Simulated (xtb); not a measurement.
xtb input (GFN2-xTB):

```bash
xtb mol.xyz --gfn 2 --ohess tight --chrg 1 --uhf 0
```
mol.xyz:
```
4

H      0.01904618     0.00295805    -1.77111206
C     -0.01661890     0.02654442    -0.66740787
C     -0.03905674     0.01437647     0.56155886
C     -0.00245159    -0.03167069     1.88406990
```

End of the output:

```
optimized geometry written to: xtbopt.xyz

           -------------------------------------------------
          | TOTAL ENERGY               -6.106013878569 Eh   |
          | TOTAL ENTHALPY             -6.083198419654 Eh   |
          | TOTAL FREE ENERGY          -6.107682150683 Eh   |
          | GRADIENT NORM               0.000258951501 Eh/α |
          | HOMO-LUMO GAP               1.358468172725 eV   |
           -------------------------------------------------

------------------------------------------------------------------------
------------------------------------------------------------------------
 total:
 SCF:
 ANC optimizer:
 analytical hessian:
```

The optimised singlet C3H+ chain is very nearly linear, but xtb treated it as a non-linear rotor and kept only six vibrations, dropping one component of the lowest bend. The enthalpy and free energy carry this artefact; the total energy and gap do not. The chain need not be the lowest isomer of its formula.
